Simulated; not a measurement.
Reactions of CBrF$_{3}$, SMILES `FC(F)(F)Br`.

Isolated molecules relaxed with PBE0-D4/def2-TZVP; ΔE leaves out vibrations. CCSD(T)/CBS is the MP2 limit (def2-TZVPP, def2-QZVPP) plus CCSD(T) − MP2 in def2-TZVPP, frozen cores. This one scheme is used for every species, atoms too. Functionals use def2-TZVPP. B3LYP here is the variant with VWN-RPA as its local correlation; programs differ in this. No spin–orbit coupling; open shells (•) take unrestricted orbitals. Spin–orbit coupling would lower the free atoms: a little for C, F; clearly for Br. def2 core potentials past Kr. Bonds to Br, I are less sure, by a few kJ/mol each and by 10 to 20 or more in all where they break to atoms, as the def2 sets lack core-valence functions. Scalar relativity is left out up to krypton. One conformer a species, not always the lowest.

```tsv
reaction	CCSD(T)/CBS(def2) (kJ/mol)
`FC(F)(F)Br` + H₂O → `OC(F)(F)F` + HBr	-50
`FC(F)(F)Br` → Br• + `F[C](F)F`•	319
`FC(F)(F)Br` + `C=CCS` → `C=CCSC(F)(F)F` + HBr	-32
`FC(F)(F)Br` + H₂ → `FC(F)Br` + H–F	-69
`FC(F)(F)Br` + HI → `FC(F)(Br)I` + H–F	22
`FC(F)(F)Br` → Br• + C• + 3 F•	?
`FC(F)(F)Br` + HBr → `FC(F)(Br)Br` + H–F	29
`FC(F)(F)Br` → `FBr` + `F[C]F`	?
```

Problem. Fill in the missing values. (Best estimate.)

Solution. The program gave: `FC(F)(F)Br` → Br• + C• + 3 F•: +1759.0 kJ/mol; `FC(F)(F)Br` → `FBr` + `F[C]F`: +413.4 kJ/mol.

Largest T1 diagnostic: 0.017, for `F[C]F`.

Wall times of runs on species here (2 to 13 atoms): PBE0-D4/def2-TZVPP single point (15 runs), 0.05 to 4.7 s each on 2 to 4 threads, plus one NVIDIA H100 GPU for one of the runs; PBE0-D4/def2-TZVP vibrational analysis (14 runs), 0.15 to 87 s each on 2 to 4 threads. They ran on various AMD EPYC, Arm Neoverse and Intel Xeon processors (where recorded). Some hosts and some GPUs were shared, and the program was a development build.
